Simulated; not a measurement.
**Reading a saddle point**

A first-order saddle point of CH4F2OSi, closed shell, PBE0-D4/def2-TZVP, with one imaginary mode of 314i cm⁻¹:

```xyz
9
angstrom
Si -0.6452 0.0417 0.3821
O 1.1291 0.3711 0.8886
C -0.2163 -0.6619 -1.1314
H 1.3068 0.0162 -0.0712
F -1.1781 1.5294 0.5436
F -1.1153 -0.7569 1.6614
H 1.4285 1.2800 1.0267
H -0.3081 -1.7345 -1.2669
H -0.4014 -0.0852 -2.0330
```

Basis: def2-TZVPP and def2-QZVPP; cores frozen in the correlated methods. Extrapolation: Hartree–Fock as exp(−7.88 √X), correlation as X^−2.97.

Q: Which contacts change along the imaginary mode, and what lies on either side? (Judge from chemistry; the calculation decides.)

A: The calculation gives: The step is CH₄F₂OSi ([CH3][Si]([OH])([F])[F]) → CH₂F₂Si ([CH2][Si]([F])[F]) + H₂O (still joined by a long Si–O bond), with the molecules in contact on both sides. Shortening one way: O2–H4; lengthening the same way: Si1–O2, C3–H4.
```tsv
pair	one side (Å)	saddle (Å)	other side (Å)
O2–H4	3.07	1.04	0.98
Si1–O2	1.62	1.87	1.94
C3–H4	1.09	1.98	2.53
```

Q: Which side is lower, and how far does the saddle lie above each? (To be estimated.)

A: By the calculation: The side with Si1–O2, C3–H4 short is lower by 3.538 eV; the saddle lies 3.621 eV above it and 0.083 eV above the other (CCSD(T) at an estimated basis limit (MP2 extrapolated from triple and quadruple zeta, plus CCSD(T) − MP2 in triple zeta); electronic energies).

No T1 diagnostic of these runs exceeds 0.012.

Labels in which every atom is bracketed show which atoms are joined, not bond orders.

For scale, one of the runs: CCSD(T)/def2-TZVPP, 222 basis functions, launched by `dft run in.yaml --threads 4 --pin off --events-out ev --progress --plain --max-ram 9574MiB`. Hardware: 4 CPU threads of an Arm Neoverse V2, shared host. Wall time 97 s; peak host memory 3.7 GiB.
